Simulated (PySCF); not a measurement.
**Assignment exercise: C$_{8}$H$_{14}$OSi**

Numbering as in the mapped SMILES `[CH:1]#[C:2][Si@:3]1([CH3:4])[CH2:5][C@H:6]([O:7][CH2:8][CH3:9])[CH2:10]1`. Hydrogens are named by the atom that carries them. Ha(C5), Ha(C10) are cis to O7 on the ring; Hb(C5), Hb(C10) are trans to O7 on the ring.

No relativistic terms, one conformer, gas phase, fast rotation and ring inversion assumed for equivalent nuclei. NMR shieldings at PBE0/pcSseg-1/GIAO; GFN2-xTB geometry; PySCF 2.14.

Referencing at the same level of theory: TMS for 13C (186.93 ppm), 1H (31.72 ppm).

(1) Assign these signals to the numbered atoms. 13C{1H} NMR (computed): δ 103.9 (CH), 91.6 (C), 74.4 (CH), 67.1 (CH2), 28.3 (CH2), 18.1 (CH3), -0.1 (CH3).

(2) Assign these signals to the numbered atoms. 1H NMR (400 MHz, computed): δ 3.93 (m, 1H), 3.42 (q, 2H), 2.06 (s, 1H), 1.84 (m, 2H), 1.82 (m, 2H), 1.26 (t, 3H), 0.40 (s, 3H).

## Answers

(1) 
103.9 → C1, terminal alkyne carbon: sp carbons lie upfield of alkene carbons because the cylindrical π system leaves one tensor component strongly shielded
91.6 → C2, alkyne carbon: sp carbons lie upfield of alkene carbons because the cylindrical π system leaves one tensor component strongly shielded
74.4 → C6, sp3 CH bonded to O: the inductive effect lowers its shielding
67.1 → C8, sp3 CH2 bonded to O: the inductive effect lowers its shielding
28.3 → C5/C10, sp3 CH2 bonded to Si
18.1 → C9, methyl carbon: a saturated carbon with 1 carbon neighbour and no heteroatom attached
-0.1 → C4, methyl carbon bonded to Si: an electropositive neighbour leaves it electron-rich and shielded

(2) 
| δ (ppm) | atoms | environment | reason |
| --- | --- | --- | --- |
| 3.93 | H(C6) | hydrogen on an sp3 CH bonded to O | its carbon carries O, an electronegative neighbour |
| 3.42 | H(C8) | hydrogen on an sp3 CH2 bonded to O | its carbon carries O, an electronegative neighbour |
| 2.06 | H(C1) | hydrogen on a terminal alkyne carbon | it lies on the axis of the triple bond, in its shielding cone |
| 1.84 | Hb(C5)/Hb(C10) | hydrogen on an sp3 CH2 bonded to Si | – |
| 1.82 | Ha(C5)/Ha(C10) | hydrogen on an sp3 CH2 bonded to Si | – |
| 1.26 | H(C9) | hydrogen on a methyl carbon | – |
| 0.40 | H(C4) | hydrogen on a methyl carbon bonded to Si | an electropositive neighbour shields it, as in TMS itself |

Hb(C5)/Hb(C10) and Ha(C5)/Ha(C10) lie closer than the usual error of such a calculation, so a measured spectrum could show them in the other order.

Shifts are as computed. Against solution values, carbons near 30 ppm lie about +3 ppm off and those near 130 ppm about +5 ppm. Of 1211 compounds with measured shifts, 218 miss one by over three times the rms of a fit or turn the order of signals round; such compounds aren't used in these exercises. No couplings were computed; multiplicities are counted from neighbouring protons, with m where these are inequivalent, close in shift, in a saturated or five-membered ring or joined by F or P, and br s for small geminal =CH2 splittings.

Run time: the PBE0/pcSseg-1 NMR shielding run behind this (24 atoms in its input) took 4.1 min of wall time on one thread of Intel Xeon at 2.5 GHz, with a peak memory of 1.2 GiB. The host was shared with other jobs.
